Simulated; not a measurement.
`C[Si](F)(Cl)Br` and `C[Si](F)(Cl)N=C=O` differ in one atom or group.

PBE0-D4/def2-TZVP geometries, multiplicity 1. Each molecule was computed in one conformer, which needn't be the lowest.

Scalar relativity is left out up to krypton.

```csv
property,`C[Si](F)(Cl)Br`
HOMO–LUMO gap (ωB97M-V/def2-TZVPP) / eV,13.17
LUMO energy (PBE0/def2-TZVPP) / eV,0.23
LUMO energy (B3LYP/def2-TZVPP) / eV,-0.04
size of the dipole moment (B3LYP/def2-TZVPP) / D,2.07
HOMO energy (PBE0/def2-TZVPP) / eV,-8.80
zero-point energy (PBE0-D4/def2-TZVP) / kJ/mol,113.6
```

What does the change do to each property? (Estimate.)

The program gave:
| property | `C[Si](F)(Cl)N=C=O` | shift |
| --- | --- | --- |
| HOMO–LUMO gap (ωB97M-V/def2-TZVPP) / eV | 13.61 | 0.44 |
| LUMO energy (PBE0/def2-TZVPP) / eV | 0.13 | -0.10 |
| LUMO energy (B3LYP/def2-TZVPP) / eV | -0.11 | -0.07 |
| size of the dipole moment (B3LYP/def2-TZVPP) / D | 2.41 | 0.34 |
| HOMO energy (PBE0/def2-TZVPP) / eV | -9.16 | -0.36 |
| zero-point energy (PBE0-D4/def2-TZVP) / kJ/mol | 147.9 | 34.3 |

With PBE0 the HOMO falls by 0.36 eV and the LUMO falls by 0.10 eV, so the gap widens by about 0.26 eV. PBE moves the HOMO by -0.25 eV and ωB97M-V by -0.37 eV. The zero-point energy changes by 34.3 kJ/mol with +6 modes. Dipoles are sizes alone; their direction can turn.

B3LYP here is the variant with VWN-RPA as its local correlation; programs differ in this.

Spin–orbit coupling is left out; it splits and shifts lone-pair levels of the heavy atoms by tenths of an eV.

Positive LUMOs are unbound, so they and the gaps depend on the basis.

Wall times of runs on species here (8 to 10 atoms): PBE0-D4/def2-TZVPP single point (2 runs), 3.9 to 6 s each on 2 to 4 threads, plus one NVIDIA H100 GPU for one of the runs; PBE0-D4/def2-TZVP vibrational analysis (2 runs), 2.5 min each on 2 to 4 threads, plus one NVIDIA H100 GPU for one of the runs. The processor was AMD EPYC 7R13 (where recorded). Some hosts and some GPUs were shared, so the times are rough. The program was a development build.
